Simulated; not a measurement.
Tb3+, 62 electrons, occupied as [Kr] 4d10 4f8 5s1.75 5p6 5f0.25 (fractional occupations, a model configuration). All-electron calculation, Dirac Kohn-Sham, BLYP, spin-unpolarised, spherical densities, finite nucleus; open shells fill j = l - 1/2 first; Fermi nuclear charge, rms radius 5.06 fm. Program: a radial shooting solver on a logarithmic mesh with Libxc functionals.

Normalised radial functions P(r) = r R(r) (large component), r in bohr:

r           5s1/2    5p3/2
0.001054   0.0476   0.0007
0.001236   0.0540   0.0010
0.001439   0.0609   0.0013
0.001689   0.0688   0.0018
0.001982   0.0775   0.0024
0.002308   0.0865   0.0032
0.002708   0.0966   0.0044
0.003153   0.1068   0.0058
0.0037     0.1179   0.0077
0.004307   0.1285   0.0102
0.005054   0.1394   0.0135
0.005931   0.1495   0.0180
0.006905   0.1575   0.0234
0.008103   0.1634   0.0306
0.009433   0.1655   0.0393
0.01107    0.1627   0.0508
0.01299    0.1533   0.0650
0.01512    0.1366   0.0812
0.01775    0.1096   0.1013
0.02066    0.0739   0.1231
0.02425    0.0257   0.1481
0.02845   -0.0321   0.1738
0.03312   -0.0931   0.1968
0.03887   -0.1581   0.2159
0.04525   -0.2129   0.2250
0.0531    -0.2526   0.2197
0.06182   -0.2623   0.1953
0.07255   -0.2320   0.1445
0.08514   -0.1542   0.0667
0.09911   -0.0390  -0.0286
0.1163     0.1100  -0.1401
0.1354     0.2502  -0.2387
0.1589     0.3560  -0.3092
0.1865     0.3768  -0.3183
0.2171     0.2918  -0.2523
0.2547     0.0949  -0.1035
0.2966    -0.1546   0.0901
0.348     -0.4054   0.2996
0.4051    -0.5478   0.4445
0.4754    -0.5256   0.4817
0.5579    -0.3081   0.3700
0.6495     0.0356   0.1377
0.7622     0.4466  -0.1873
0.8874     0.7834  -0.5033
1.041      0.9990  -0.7710
1.222      1.0382  -0.9201
1.423      0.9303  -0.9349
1.669      0.7215  -0.8338
1.944      0.4980  -0.6665
2.281      0.2927  -0.4665
2.676      0.1471  -0.2867
3.116      0.0652  -0.1580
3.656      0.0227  -0.0717
4.257      0.0067  -0.0283
4.995      0.0014  -0.0086
5.815      0.0002  -0.0022
6.824      0.0000  -0.0004
8.008      0.0000  0.0000
9.323      0.0000  0.0000
10.94      0.0000  0.0000
12.74      0.0000  0.0000
14.95      0.0000  0.0000

5s1/2: eigenvalue -78.285 eV, 4 radial nodes at r = 0.0261, 0.104, 0.271, 0.640 bohr, <r> = 1.29 bohr, 90 % of the charge inside 1.86 bohr. 5p3/2: eigenvalue -53.013 eV, 3 radial nodes at r = 0.0949, 0.277, 0.697 bohr, <r> = 1.52 bohr, 90 % of the charge inside 2.22 bohr.

The run behind this took 0.18 s on one thread of Intel Xeon Platinum 8375C. The host was shared with other jobs, which can slow a run.
